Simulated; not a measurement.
All-electron atom: Fm in [Rn] 5f12 7s2 (the NIST ground configuration).

All-electron calculation, Dirac Kohn-Sham, PW91, spin-unpolarised, spherical densities, finite nucleus; open shells fill j = l - 1/2 first; Fermi nuclear charge, rms radius 5.89 fm (estimated from 0.836 A^(1/3) + 0.57 fm). Program: a radial shooting solver on a logarithmic mesh with Libxc functionals.

Energy parts (Ry):
total: -69767.6749
kinetic: 89789.1544
electron-nucleus: -184153.9248
Hartree: 25724.2212
exchange-correlation: -1127.1258

Orbitals (lengths in bohr, moments of r in powers of bohr; <r^-3> diverges for s and p1/2; r(90%) holds 90 % of the orbital's charge):
orbital	occ.	eigenvalue (Ry)	<r^4>	<r^-3>	r(90%)
1s1/2	2	-10447.54	1.242e-07	-	0.0225
2s1/2	2	-2015.879	0.00001608	-	0.0789
2p1/2	2	-1952.767	8.902e-06	-	0.0677
2p3/2	4	-1522.989	0.00001967	48060	0.0828
3s1/2	2	-521.9119	0.0005711	-	0.192
3p1/2	2	-492.3152	0.0004748	-	0.184
3p3/2	4	-391.1485	0.0008435	12370	0.212
3d3/2	4	-344.4393	0.0005219	2221	0.188
3d5/2	6	-324.9992	0.0006113	1620	0.196
4s1/2	2	-139.0435	0.01113	-	0.400
4p1/2	2	-125.2094	0.01105	-	0.400
4p3/2	4	-97.74630	0.01838	3420	0.454
4d3/2	4	-75.86656	0.01836	586.7	0.456
4d5/2	6	-70.99053	0.02099	415.0	0.471
4f5/2	6	-42.15650	0.01953	107.6	0.464
4f7/2	8	-40.80227	0.02081	99.51	0.471
5s1/2	2	-31.84663	0.1814	-	0.800
5p1/2	2	-26.11686	0.2090	-	0.830
5p3/2	4	-19.00460	0.3530	879.6	0.946
5d3/2	4	-10.60825	0.5452	129.3	1.06
5d5/2	6	-9.55698	0.6364	89.58	1.10
6s1/2	2	-4.36776	4.540	-	1.79
6p1/2	2	-2.67041	7.513	-	2.03
6p3/2	4	-1.59882	16.82	120.2	2.49
5f5/2	6	-0.43408	5.909	12.10	1.79
7s1/2	2	-0.30121	467.8	-	5.73
5f7/2	6	-0.29062	8.136	10.69	1.89
7p1/2	0	-0.09791	2085	-	8.42
6d3/2	0	-0.06045	938.7	3.895	6.68
7p3/2	0	-0.05597	4630	4.665	10.1
6d5/2	0	-0.03327	1908	2.009	8.00

The highest occupied level is 5f7/2 at -3.954 eV. Summed over all electrons, <r^2> = 87.95 bohr^2, which gives a Langevin (diamagnetic) susceptibility term of -69.7 x 10^-6 cm^3/mol. The density falls to 0.001 e/bohr^3 at r = 5.01 bohr. For comparison, the ionisation energy in NIST's Atomic Spectra Database is 6.5 eV (semi-empirical). In exact Kohn-Sham theory the highest level is minus the ionisation energy, but local and semilocal functionals leave it too shallow, through self-interaction and a potential that decays too fast; potentials with the right tail come closer.

Beside tabulated values, note that spin-unpolarised runs miss the spin-polarisation part of the exchange energy of open shells.

The run behind this needed 0.3 s of wall time on one thread (processor not recorded).
